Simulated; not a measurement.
(LiMe)2 ring (C2H6Li2). The state is a singlet with charge 0. Geometry PBE0-D4/def2-TZVP; atoms count from 1.

```
atom   x (Å)   y (Å)   z (Å)
 Li1   0.398   0.920   0.390
  C2  -1.660   0.550   0.393
 Li3  -0.402  -0.902  -0.430
  C4   1.659  -0.547  -0.398
  H5  -2.328  -0.265   0.720
  H6  -2.231   1.070  -0.392
  H7  -1.706   1.239   1.255
  H8   2.200  -1.035   0.427
  H9   1.725  -1.277  -1.224
 H10   2.344   0.247  -0.742
```

Q: Estimate the Mulliken populations from the PBE0/def2-TZVP orbitals of the program.

A: 
| atom | charge (e) |
| --- | --- |
| Li1 | 0.82 |
| C2 | -1.22 |
| Li3 | 0.82 |
| C4 | -1.22 |
| H5 | 0.13 |
| H6 | 0.14 |
| H7 | 0.13 |
| H8 | 0.14 |
| H9 | 0.13 |
| H10 | 0.13 |
Mulliken values depend strongly on the basis.
